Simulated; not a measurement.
Input file for the program: R-CAM-B3LYP/def2-TZVPPD on N2O (SMILES N#[N+][O-]). The basis file is the Basis Set Exchange's JSON of that set.

Input:
```yaml
crystal:
  periodic: [false, false, false]
  atoms:
    - {symbol: N, position_ang: [-0.00000000, 0.00000000, -1.14151886]}
    - {symbol: N, position_ang: [0.00000000, -0.00000000, -0.02055250]}
    - {symbol: O, position_ang: [-0.00000000, 0.00000000, 1.16207135]}
basis:
  gaussian:
    orbitals: def2-TZVPPD.json
hamiltonian:
  xc: {name: CAM-B3LYP}
scf: {lower_state_search: off}
```

Output:

```
WARN dft: RAYON_NUM_THREADS=4 ignored (pool sized by the plan → 4); use --threads N
Functional definition: CAM-B3LYP
these checks for a lower state are left out or cut short: stability, starts, cluster_reference, orbital_swaps, neighbouring_geometries, increment
integrals: 0.03 GiB planned
542 factors; their error is unknown
integrals: 0.06 GiB planned
146 factors; integrals over basis functions are off by at most 4.0e-5 eV
mean field: 0.33 GiB planned
mean field evaluation 1: about -5023.0900 eV, gradient 3.7e1 eV
mean field evaluation 2: about -5021.6958 eV, gradient 4.9e1 eV
mean field evaluation 4: about -5025.1865 eV, gradient 4.1e0 eV
mean field evaluation 8: about -5025.2162 eV, gradient 1.4e-2 eV
mean field evaluation 16: about -5025.2339 eV, gradient 7.8e-6 eV
mean field -5025.23390449 eV, -184.6739397642 hartree, gradient 7.8e-6 eV, S^2 0.000000; 0 other end points of the search recorded, 0 dependent functions left out
reference -5025.23399448 eV, -184.6739430713 hartree; 11, 11 occupied and 103, 103 virtual orbitals, 542 factors
Total energy: -5025.23399448 eV, -184.6739430713 hartree
Checks for a lower state left out: stability, starts, cluster_reference, orbital_swaps, neighbouring_geometries, increment
```

Self-consistency was reached.

Cost: about 0.7 core-seconds (a rough figure).
